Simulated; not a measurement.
Input for the program:
Input:
```yaml
crystal:
  periodic: [false, false, false]
  atoms:
    - {symbol: Si, position_ang: [-0.00000000, -0.00000000, -1.08705736]}
    - {symbol: Si, position_ang: [0.00000000, 0.00000000, 1.08705736]}
basis:
  gaussian:
    orbitals: 6-31G
hamiltonian:
  xc: pbe0
magnetization: {spin_polarized: true, initial_magnetization: 2}
```

### Question
What number of basis functions does PBE0/6-31G give?

### Answer
26

### Question
Predict the <S^2> from PBE0/6-31G.

### Answer
2.004

### Question
Estimate the total energy that PBE0/6-31G returns for this input.

### Answer
-578.5488 Eh
